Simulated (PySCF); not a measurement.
# CH6Si3 (charge 0, multiplicity 1)

All values below come from PySCF with PBE0-D3(BJ)/def2-TZVP. In this run the bonds changed from the drawn structure [SiH3]C1=[SiH][SiH2]1.

| Property | Value |
|---|---|
| HOMO | -7.10 eV |
| dipole moment | 1.20 D |
| LUMO | -1.71 eV |
| HOMO–LUMO gap | 5.39 eV |
| total energy | -24755.78 eV |
| cost | around 60 core-seconds (rough) |

```xyz
10

Si     1.7641     0.2802    -0.0214
C     -0.0523     0.4537     0.0122
Si    -1.1528     1.7971     0.0635
Si    -1.4367    -0.6950     0.0058
H      2.4238     1.6149     0.0071
H      2.2515    -0.5010     1.1496
H      2.2136    -0.4310    -1.2506
H     -2.5243     0.4545     0.0517
H     -1.7239    -1.5169     1.2085
H     -1.7630    -1.4565    -1.2264
```
Charge 0, spin multiplicity 1.
